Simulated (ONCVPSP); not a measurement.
# Debugging a pseudopotential input (Ti (Z = 22), ONCVPSP 4.0.1)

Command:

```bash
oncvpsp.x < Ti.dat > Ti.out
```

Input:

```
# ATOM AND REFERENCE CONFIGURATION
# atsym  z   nc   nv     iexc    psfile
  Ti 22.00    5    2  -116133      upf
#
#   n    l    f
    1    0    2.00
    2    0    2.00
    2    1    6.00
    3    0    2.00
    3    1    6.00
    3    2    2.00
    4    0    1.50
#
# PSEUDOPOTENTIAL AND OPTIMIZATION
# lmax
    2
#
#   l,   rc,      ep,       ncon, nbas, qcut
    0    3.10    0.00    4    9    1.70
    1    3.05    0.15    4    8    2.20
    2    1.45    0.00    4    8   10.30
#
# LOCAL POTENTIAL
# lloc, lpopt,  rc(5),   dvloc0
    2    5    1.45    0.00
#
# VANDERBILT-KLEINMAN-BYLANDER PROJECTORs
# l, nproj, debl
    0    2    3.20
    1    3    3.50
    2    0    3.20
#
# MODEL CORE CHARGE
# icmod, fcfact, rcfact
    5    5.00    1.10
#
# LOG DERIVATIVE ANALYSIS
# epsh1, epsh2, depsh
   -2.00    5.00    0.02
#
# OUTPUT GRID
# rlmax, drl
    6.00    0.01
#
# TEST CONFIGURATIONS
# ncnf
    4
# nvcnf
#   n    l    f
    2
    3    2    2.00
    4    0    2.00
#
    2
    3    2    2.00
    4    0    1.00
#
    2
    3    2    2.00
    4    0    0.00
#
    2
    3    2    1.00
    4    0    0.00
#
```

This is an input that runs to its end, with one change: model core set to icmod 5, fcfact 5.00, rcfact 1.10. The unchanged file is no sound one. Note: ghosts flagged at negative energy: s at -65.3 eV; GHOST(+) flagged for s at 99.0 eV, p at 125.3 eV. A true bound ghost makes a file unfit for plane-wave use.

Problem. How does the run end?

Solution. The program refuses the input: "test_data: must have 0<= icmod <=4".

```
ONCVPSP  (Optimized Norm-Conservinng Vanderbilt PSeudopotential)
scalar-relativistic version 4.0.1

test_data: must have 0<= icmod <=4
ERROR: test_data found   1 ERROR; stopping
```
